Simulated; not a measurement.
Species: Pu+. Configuration: [Hg] 5f6 6p5.75 7s1 6d0.25 (fractional occupations, a model configuration). Calculated with a radial shooting solver on a logarithmic mesh with Libxc functionals: non-relativistic Kohn-Sham, PBE, spin-polarised, spherical densities, point nucleus; open shells are filled with parallel spins first (spin-orbit coupling, left out, can overturn this in heavy ions); relativity is left out, which matters for an element this heavy.

Unscreened Slater integrals over Kohn-Sham orbitals (cm^-1). They are taken over the spin-up orbitals.

integral,value
"F0(7s,7s)",46328
"F0(7s,6d)",53266
"G2(7s,6d)",15158
"F0(7s,5f)",59122
"G3(7s,5f)",2586.8
"F0(7s,6p)",57063
"G1(7s,6p)",4055.2
"F0(6d,6d)",70369
"F2(6d,6d)",36647
"F4(6d,6d)",24132
"F0(6d,5f)",88445
"F2(6d,5f)",27223
"F4(6d,5f)",14100
"G1(6d,5f)",14591
"G3(6d,5f)",11073
"G5(6d,5f)",8372.4
"F0(6d,6p)",82666
"F2(6d,6p)",39299
"G1(6d,6p)",44449
"G3(6d,6p)",27601
"F0(5f,5f)",162330
"F2(5f,5f)",80450
"F4(5f,5f)",52378
"F6(5f,5f)",38392
"F0(5f,6p)",122480
"F2(5f,6p)",51734
"G2(5f,6p)",31507
"G4(5f,6p)",23586
"F0(6p,6p)",106560
"F2(6p,6p)",58300

Derived for the open shells (J is the average intra-shell exchange parameter used in DFT+U). 5f: F4/F2 = 0.651, F6/F2 = 0.477, J = (286 F2 + 195 F4 + 250 F6)/6435 = 6654 cm^-1. 6p: J = F2/5 = 11660 cm^-1. 6d: Racah B = F2/49 - 5 F4/441 = 474.3 cm^-1, C = 35 F4/441 = 1915 cm^-1, C/B = 4.04, F4/F2 = 0.658, J = (F2 + F4)/14 = 4341 cm^-1.

The calculation behind this took 0.32 s (wall time) on one thread (processor not recorded).
